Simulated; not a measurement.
All-electron atom: Am8+ in [Hg] 5f3 6p4 (the NIST ground configuration). Method: non-relativistic Kohn-Sham, LB94 model potential, spin-polarised, spherical densities, point nucleus; open shells are filled with parallel spins first (spin-orbit coupling, left out, can overturn this in heavy ions); relativity is left out, which matters for an element this heavy; computed with a radial shooting solver on a logarithmic mesh with Libxc functionals.

X-ray form factor f0, the Fourier transform of the density (f0(0) = 87):

sin(theta)/lambda (1/angstrom)  f0 (electrons)
0.05                                    86.353
0.1                                     84.496
0.15                                    81.659
0.2                                     78.156
0.25                                    74.310
0.3                                     70.395
0.4                                     63.037
0.5                                     56.690
0.6                                     51.276
0.8                                     42.560
1                                       36.030
1.25                                    29.809
1.5                                     24.748
2                                       17.513

Time and hardware: the run behind this took 0.27 s of wall time on one thread (processor not recorded).
